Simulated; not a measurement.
`[CH3][GeH]([CH3])[CH3]` + `[CH3]`• → `[CH2][GeH]([CH3])[CH3]`• + CH₄ at 298.15 K and 1 bar (hydrogen abstraction from a C–H bond).

Program: an electronic-structure code. Geometries: PBE0-D4/def2-TZVP. ΔE: electronic, gas phase. CCSD(T)/CBS adds triple-zeta CCSD(T) − MP2 to the extrapolated MP2 energy (def2 sets, frozen cores). This one scheme is used for every species. No spin–orbit coupling; open shells (•) take unrestricted orbitals. For Ge outer-core shells are correlated without core-valence functions, which leaves a few kJ/mol of doubt a bond. Scalar relativity is left out up to krypton.

| species | CCSD(T)/CBS energy (Eh) | H − E (kJ/mol) | S (J/(mol·K)) |
| --- | --- | --- | --- |
| `[CH3][GeH]([CH3])[CH3]` | -2196.31324 | 331.8 | 350.0 |
| `[CH3]`• | -39.78218 | 88.7 | 194.6 |
| `[CH2][GeH]([CH3])[CH3]`• | -2195.63782 | 295.9 | 374.0 |
| CH₄ | -40.46206 | 127.4 | 186.2 |

H − E and S are ideal-gas, rigid-rotor, harmonic terms from PBE0-D4/def2-TZVP, with the whole ground term of open shells counted as degenerate. 1 Eh = 2625.50 kJ/mol, R = 8.31446 J/(mol·K).

**Question.** By hand: ΔE, ΔH, ΔS and ΔG.

**Answer.** ΔE = (-2195.63782) + (-40.46206) − (-2196.31324) − (-39.78218) = -0.00446 Eh = -11.7 kJ/mol. Δ(H − E) = 295.9 + 127.4 − 331.8 − 88.7 = 2.8, so ΔH = -8.9 kJ/mol. ΔS = 374.0 + 186.2 − 350.0 − 194.6 = 15.6 J/(mol·K). ΔG = -8.9 − 298.15 × (15.6)/1000 = -13.6 kJ/mol.

**Question.** By hand: the equilibrium constant, and the temperature at which ΔG would vanish if ΔH and ΔS stayed fixed.

**Answer.** log₁₀ K = −ΔG/(RT ln 10) = 2.4. ΔH and −TΔS have one sign here, so there is no such temperature.

TΔS isn't small against ΔH here. A doubt of 5 kJ/mol in ΔE shifts log₁₀ K by 0.9 here. Modes under 60 cm⁻¹, often nearly free rotors, make the harmonic entropy too high. These are equilibria of isolated gas molecules and say nothing of rates. Largest T1 diagnostic: 0.011 (customary marks: 0.02 for closed shells, 0.045 for open ones).

Wall-clock times of runs on species here (4 to 14 atoms): PBE0-D4/def2-TZVP relaxation (4 runs), 0.85 to 27 s each on 2 to 4 threads, plus one NVIDIA H100 GPU for one of the runs; PBE0-D4/def2-TZVP vibrational analysis (4 runs), 1.7 s to 2.5 min each on 2 to 4 threads, plus one NVIDIA H100 GPU for one of the runs. The processor was Intel Xeon Platinum 8488C (where recorded). Some hosts and some GPUs were shared with other jobs. The program was a development build.
